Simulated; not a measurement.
Values are calculated unless marked as measured or tabulated.
Species: Md XCIX. Configuration: [He] 2s1 (the NIST ground configuration). Code: a radial shooting solver on a logarithmic mesh with Libxc functionals. Model: scalar-relativistic Kohn-Sham, LDA (Slater exchange, VWN5 correlation), spin-polarised, spherical densities, finite nucleus; open shells are filled with parallel spins first (spin-orbit coupling, left out, can overturn this in heavy ions); Fermi nuclear charge, rms radius 5.89 fm (estimated from 0.836 A^(1/3) + 0.57 fm).

Normalised radial functions P(r) = r R(r), r in bohr:

r	1s down	2s up	2s down
0.001247	4.4260	1.8035	1.8033
0.001373	4.6668	1.8937	1.8936
0.001499	4.8933	1.9772	1.9771
0.00165	5.1458	2.0684	2.0682
0.001802	5.3813	2.1513	2.1512
0.001983	5.6412	2.2402	2.2401
0.002165	5.8809	2.3192	2.3190
0.002384	6.1419	2.4013	2.4011
0.002603	6.3788	2.4715	2.4713
0.002865	6.6323	2.5408	2.5406
0.003129	6.8573	2.5958	2.5956
0.003444	7.0916	2.6444	2.6442
0.003791	7.3106	2.6784	2.6782
0.00414	7.4940	2.6943	2.6941
0.004557	7.6711	2.6920	2.6917
0.004976	7.8081	2.6689	2.6685
0.005477	7.9252	2.6174	2.6170
0.005981	7.9985	2.5431	2.5426
0.006584	8.0364	2.4287	2.4282
0.00719	8.0283	2.2903	2.2896
0.007914	7.9685	2.0993	2.0985
0.008642	7.8635	1.8849	1.8841
0.009513	7.6914	1.6059	1.6049
0.01039	7.4791	1.3074	1.3063
0.01143	7.1876	0.9347	0.9334
0.01249	6.8666	0.5508	0.5493
0.01374	6.4608	0.0886	0.0868
0.01501	6.0424	-0.3706	-0.3725
0.01652	5.5425	-0.9033	-0.9054
0.01804	5.0527	-1.4122	-1.4143
0.01986	4.4951	-1.9776	-1.9797
0.02169	3.9739	-2.4922	-2.4942
0.02387	3.4078	-3.0327	-3.0343
0.02628	2.8588	-3.5317	-3.5327
0.02869	2.3824	-3.9348	-3.9351
0.03158	1.9037	-4.2955	-4.2950
0.03449	1.5109	-4.5379	-4.5365
0.03796	1.1388	-4.6912	-4.6890
0.04146	0.8523	-4.7207	-4.7180
0.04563	0.5989	-4.6281	-4.6252
0.04983	0.4177	-4.4318	-4.4291
0.05485	0.2698	-4.1075	-4.1055
0.0599	0.1729	-3.7263	-3.7252
0.06593	0.1009	-3.2443	-3.2445
0.072	0.0584	-2.7685	-2.7699
0.07925	0.0302	-2.2436	-2.2462
0.08654	0.0154	-1.7835	-1.7869
0.09526	0.0069	-1.3293	-1.3331
0.104	0.0030	-0.9723	-0.9761
0.1145	0.0011	-0.6566	-0.6600
0.125	0.0004	-0.4352	-0.4381
0.1376	0.0001	-0.2614	-0.2635
0.1503	0.0000	-0.1541	-0.1556
0.1654	0.0000	-0.0805	-0.0814

1s down: eigenvalue -161217 eV, 0 radial nodes, <r> = 0.0118 bohr, 90 % of the charge inside 0.0220 bohr. 2s up: eigenvalue -41445 eV, 1 radial node at r = 0.0140 bohr, <r> = 0.0478 bohr, 90 % of the charge inside 0.0748 bohr. 2s down (empty): eigenvalue -41276 eV, 1 radial node at r = 0.0140 bohr, <r> = 0.0479 bohr, 90 % of the charge inside 0.0749 bohr.

Run time: the run behind this needed 0.05 s on one thread (processor not recorded).
